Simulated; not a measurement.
`C=C[CH2][Al]([F])[F]` + CH₃NH₂ → `C[NH][Al]([F])[F]` + `C=CC` at 400 K and 1 bar (ligand exchange at the Al–C bond).

Isolated molecules relaxed with PBE0-D4/def2-TZVP; ΔE leaves out vibrations. CCSD(T)/CBS adds triple-zeta CCSD(T) − MP2 to the extrapolated MP2 energy (def2 sets, frozen cores). This one scheme is used for every species. Each species was taken in one conformer, which may not be the lowest.

```tsv
species	CCSD(T)/CBS energy (Eh)	H − E (kJ/mol)	S (J/(mol·K))
`C=C[CH2][Al]([F])[F]`	-558.91415	232.2	397.2
CH₃NH₂	-95.75281	185.4	256.0
`C[NH][Al]([F])[F]`	-536.95512	188.1	370.4
`C=CC`	-117.74610	229.7	285.2
```

H − E and S are ideal-gas, rigid-rotor, harmonic terms from PBE0-D4/def2-TZVP, for one conformer and one mirror image of each species. 1 Eh = 2625.50 kJ/mol, R = 8.31446 J/(mol·K).

Task: By hand: ΔE, ΔH, ΔS and ΔG.

Result: ΔE = (-536.95512) + (-117.74610) − (-558.91415) − (-95.75281) = -0.03426 Eh = -89.9 kJ/mol. Δ(H − E) = 188.1 + 229.7 − 232.2 − 185.4 = 0.2, so ΔH = -89.7 kJ/mol. ΔS = 370.4 + 285.2 − 397.2 − 256.0 = 2.4 J/(mol·K). ΔG = -89.7 − 400 × (2.4)/1000 = -90.7 kJ/mol.

Task: By hand: the equilibrium constant, and the temperature at which ΔG would vanish if ΔH and ΔS stayed fixed.

Result: log₁₀ K = −ΔG/(RT ln 10) = 11.8. ΔH and −TΔS have one sign here, so there is no such temperature.

The number of gas molecules stays the same, so ΔS is small and ΔH decides. A doubt of 5 kJ/mol in ΔE shifts log₁₀ K by 0.7 here. Other conformers and mirror images would add mixing entropy, several J/(mol·K) or more a flexible species. These are equilibria of isolated gas molecules and say nothing of rates. Largest T1 diagnostic: 0.012 (customary marks: 0.02 for closed shells, 0.045 for open ones).

ΔS is within the doubt of such terms, so its sign, and with it that verdict, could turn.

Wall-clock times of runs on species here (7 to 11 atoms): PBE0-D4/def2-TZVP relaxation (4 runs), 4.4 to 49 s each; PBE0-D4/def2-TZVP vibrational analysis (4 runs), 25 s to 3.8 min each. They ran on 2 to 4 threads of Arm Neoverse V2 (where recorded). Some hosts were shared with other jobs. The program was a development build.
